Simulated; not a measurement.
All-electron atom: Db I in [Rn] 5f14 6d3 7s2.

All-electron calculation, Dirac Kohn-Sham, LDA (Slater exchange, Perdew-Wang correlation), spin-unpolarised, spherical densities, finite nucleus; open shells are shared between the two j in proportion to 2j + 1; Fermi nuclear charge, rms radius 5.96 fm (estimated from 0.836 A^(1/3) + 0.57 fm). Program: a radial shooting solver on a logarithmic mesh with Libxc functionals.

Energy parts (eV):
total: -1080296.08
kinetic: 1444198.38
electron-nucleus: -2902145.12
Hartree: 393922.39
exchange-correlation: -16271.72

Orbitals (lengths in bohr, moments of r in powers of bohr; r(90%) holds 90 % of the orbital's charge):
orbital,occ.,eigenvalue (eV),<r^2>,r(90%),<1/r>,small-component weight
1s1/2,2,-160961.2,0.0001761,0.0209,159.0,1.75e-01
2s1/2,2,-31714.91,0.002531,0.0729,41.64,4.24e-02
2p1/2,2,-30803.68,0.001675,0.0622,41.88,4.28e-02
2p3/2,4,-23240.27,0.002826,0.0784,26.61,3.38e-02
3s1/2,2,-8331.659,0.01654,0.177,14.84,1.48e-02
3p1/2,2,-7895.951,0.01458,0.169,14.81,1.48e-02
3p3/2,4,-6094.650,0.02057,0.199,10.74,1.22e-02
3d3/2,4,-5407.895,0.01517,0.177,10.65,1.21e-02
3d5/2,6,-5076.068,0.01671,0.185,9.960,1.15e-02
4s1/2,2,-2282.697,0.07488,0.369,6.355,5.65e-03
4p1/2,2,-2074.960,0.07323,0.368,6.263,5.57e-03
4p3/2,4,-1575.167,0.09817,0.424,4.869,4.53e-03
4d3/2,4,-1248.261,0.09441,0.423,4.701,4.31e-03
4d5/2,6,-1162.391,0.1018,0.438,4.457,4.09e-03
4f5/2,6,-731.4272,0.08965,0.426,4.232,3.74e-03
4f7/2,8,-706.8968,0.09296,0.433,4.141,3.65e-03
5s1/2,2,-547.2078,0.2980,0.727,2.917,2.05e-03
5p1/2,2,-458.0769,0.3134,0.750,2.809,1.94e-03
5p3/2,4,-322.1425,0.4206,0.869,2.266,1.53e-03
5d3/2,4,-191.8457,0.4942,0.956,2.051,1.30e-03
5d5/2,6,-172.0507,0.5363,0.996,1.949,1.21e-03
6s1/2,2,-83.3534,1.386,1.58,1.229,5.23e-04
6p1/2,2,-55.0028,1.674,1.75,1.107,4.33e-04
6p3/2,4,-32.2761,2.513,2.16,0.8697,2.88e-04
5f5/2,6,-24.9800,0.9453,1.38,1.485,7.47e-04
5f7/2,8,-21.6392,1.007,1.43,1.441,7.10e-04
7s1/2,2,-6.5689,11.05,4.60,0.4055,6.11e-05
6d3/2,1.2,-3.8806,6.937,3.82,0.5470,1.11e-04
6d5/2,1.8,-2.7386,8.655,4.30,0.4942,8.98e-05

The highest occupied level is 6d5/2 at -2.739 eV. The density falls to 0.001 e/bohr^3 at r = 4.90 bohr. The electron density at the nucleus is 1.869e+07 e/bohr^3.

Timing: the run behind this needed 0.21 s of wall time on one thread (processor not recorded).
